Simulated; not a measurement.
Reaction (formal exchange of groups at the Se–C bond): `C=CC(N)[SeH]` + `B1CO1` → `[SeH]C1BO1` + `C=CCN`

Computed with an electronic-structure code on PBE0-D4/def2-TZVP structures; ΔE is electronic, products minus reactants. CBS: MP2 limit from def2 TZ/QZ plus the TZ coupled-cluster correction, frozen cores. For Se outer-core shells are correlated without core-valence functions, which leaves a few kJ/mol of doubt a bond. Scalar relativity is left out up to krypton. One conformer a species, not always the lowest.

```
       species  MP2/def2-TZVPP energy (Eh)
`C=CC(N)[SeH]`                 -2572.99250
       `B1CO1`                  -139.69326
  `[SeH]C1BO1`                 -2539.80131
       `C=CCN`                  -172.87964
```

Q: Work out ΔE.

A: ΔE = (-2539.80131) + (-172.87964) − (-2572.99250) − (-139.69326) = 0.00481 Eh = +3.0 kcal/mol. CCSD(T)/CBS gives +2.4 kcal/mol.

Largest T1 diagnostic among the species: 0.016.

In def2-TZVPP, CCSD(T) changes the Hartree–Fock value by +0.9 kcal/mol (the triples alone add +0.1 kcal/mol) and MP2 changes it by +1.7 kcal/mol. The D4 term adds +1.2 kcal/mol with B3LYP and +0.7 kcal/mol with PBE0; it sums over pairs of atoms, weighted by their polarisabilities, and B3LYP, whose exchange is more repulsive, gets the larger term.

B3LYP here is the variant with VWN-RPA as its local correlation; programs differ in this.

Wall times of runs on species here (6 to 12 atoms): PBE0-D4/def2-TZVPP single point (4 runs), 1.1 to 3.4 s each on 2 to 4 threads; PBE0-D4/def2-TZVP vibrational analysis (3 runs), 29 s to 1.8 min each on 2 threads. They ran on AMD EPYC 9B45 or Arm Neoverse V1 (where recorded). Some hosts were shared, so the times are rough. The program was a development build.
